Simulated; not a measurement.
Compare A (`C#C[SiH2]C[SiH3]`) with its isomer B (`CC1=C[SiH2][SiH2]1`).

Computed with an electronic-structure code on PBE0-D4/def2-TZVP structures; ΔE is electronic, products minus reactants. CCSD(T)/CBS adds triple-zeta CCSD(T) − MP2 to the extrapolated MP2 energy (def2 sets, frozen cores). DFT in def2-TZVPP. B3LYP here is the variant with VWN-RPA as its local correlation; programs differ in this. Each species was taken in one conformer, which may not be the lowest.

(1) Which is lower in electronic energy at CCSD(T)/CBS, and by how much? (An estimate is asked.)

(2) Give E(B) − E(A) in kcal/mol with B3LYP-D4, B2PLYP, CCSD/def2-TZVPP, CCSD(T)/def2-TZVPP, MP2/def2-TZVPP, B3LYP, HF/def2-TZVPP. (An estimate is asked.)

Largest T1 diagnostic: 0.012.

## Answers

(1) Computed: B, by 7.5 kcal/mol.

(2) The program gave: B3LYP-D4 -8.6, B2PLYP -6.1, CCSD/def2-TZVPP -6.4, CCSD(T)/def2-TZVPP -7.3, MP2/def2-TZVPP -5.8, B3LYP -7.2, HF/def2-TZVPP -1.9. None reverses the order clearly.

The D4 term adds −1.4 kcal/mol with B3LYP and −0.7 kcal/mol with PBE0; it sums over pairs of atoms, weighted by their polarisabilities, and B3LYP, whose exchange is more repulsive, gets the larger term. In def2-TZVPP, CCSD(T) changes the Hartree–Fock value by −5.4 kcal/mol (the triples alone add −0.8 kcal/mol) and MP2 changes it by −3.9 kcal/mol.

Wall-clock times of runs on species here (13 atoms): PBE0-D4/def2-TZVPP single point (2 runs), 3.7 to 4.3 s each; B3LYP-D4/def2-TZVPP single point (2 runs), 6.5 to 7 s each; PBE0-D4/def2-TZVP relaxation (2 runs), 21 to 26 s each; CCSD(T)/def2-TZVPP single point (2 runs), 3.5 to 3.7 min each. They ran on 4 threads of Arm Neoverse V1. The hosts were shared with other jobs. The program was a development build.
